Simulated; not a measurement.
An input meant for C₂H₄CuNO⁻, that is Cu(CNMe)(OH) with one electron more (charge -1, doublet).

```yaml
crystal:
  periodic: [false, false, false]
  atoms:
    - {symbol: Cu, position_ang: [-0.018458, 0.068563, -2.162762]}
    - {symbol: C, position_ang: [-0.038748, 0.087289, -0.358568]}
    - {symbol: N, position_ang: [-0.044857, 0.084444, 0.809600]}
    - {symbol: C, position_ang: [-0.053475, 0.084448, 2.214175]}
    - {symbol: H, position_ang: [-0.568885, 0.981905, 2.586617]}
    - {symbol: H, position_ang: [0.977284, 0.080427, 2.598162]}
    - {symbol: H, position_ang: [-0.576785, -0.807771, 2.588289]}
    - {symbol: O, position_ang: [-0.024829, 0.106408, -3.939206]}
    - {symbol: H, position_ang: [0.348754, -0.685712, -4.336307]}
basis:
  gaussian: {orbitals: def2-mTZVP}
total_charge: -1
magnetization: {spin_polarized: true, initial_magnetization: 1}
hamiltonian: {xc: {name: B2PLYP}}
outputs: {forces: true}
output: {forces: true}
```

```sh
$ dft run in.yaml --threads 4 --pin off --events-out ev --progress --plain --max-ram 3916MiB
```

It prints (some lines left out):

```
Error: YAML parse error: error: line 18 column 1: unknown field `outputs`, expected one of crystal, accuracy, basis, kpoints, hamiltonian, magnetization, projection, total_charge, correlation, batch, efield, external_charges, scf, relax, neb, saddle, md, ramp, phonons, dielectric, real_time, elastic, magnetic_configurations, gw, evaluate, workflow, output, checkpoint, execution
16 | magnetization: {spin_polarized: true, initial_magnetization: 1}
17 | hamiltonian: {xc: {name: B2PLYP}}
18 | outputs: {forces: true}
19 | output: {forces: true}
```

(1) What is wrong with this run?

Answers

(1) The input holds a key that doesn't belong there. The input was rejected before any iteration.

The calculation behind this (9 atoms in its input) lasted 0.05 s of wall time on 4 threads of Arm Neoverse V1. The host was shared, and the program was a development build.
